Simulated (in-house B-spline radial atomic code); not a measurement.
The outermost shell (largest non-relativistic mean radius) with and without relativity; Dirac values are averaged over j. Computed with a B-spline radial code for spherical atoms: non-relativistic Hartree-Fock and Dirac-Hartree-Fock, averages of the configuration (point nuclei without relativity, finite nuclei with it).

For ions that NIST doesn't list, the configuration is carried over from the isoelectronic series.

| ion | configuration | outermost shell | radius non-relativistic (bohr) | radius Dirac (bohr) | radius change (%) | level non-relativistic (eV) | level Dirac (eV) | spin-orbit splitting (eV) |
| --- | --- | --- | --- | --- | --- | --- | --- | --- |
| F3+ | [He] 2s2 2p2 | 2s | 0.87986 | 0.87874 | -0.12659 | -102.207 | -102.34 | - |
| Fm3+ | [Rn] 5f11 | 6p | 1.6634 | 1.5381 | -7.5358 | -55.287 | -61.36 | 17.335 |
| Lr3+ | [Rn] 5f14 | 6p | 1.6061 | 1.4704 | -8.4476 | -57.199 | -64.607 | 20.844 |
| Cn3+ | [Rn] 5f14 6d7 7s2 | 7s | 2.6764 | 2.1393 | -20.069 | -32.583 | -42.647 | - |

Time and hardware: 8 timed runs behind this took 0.03 to 2.2 s of wall time each (median 0.49 s), on one thread (processor not recorded).
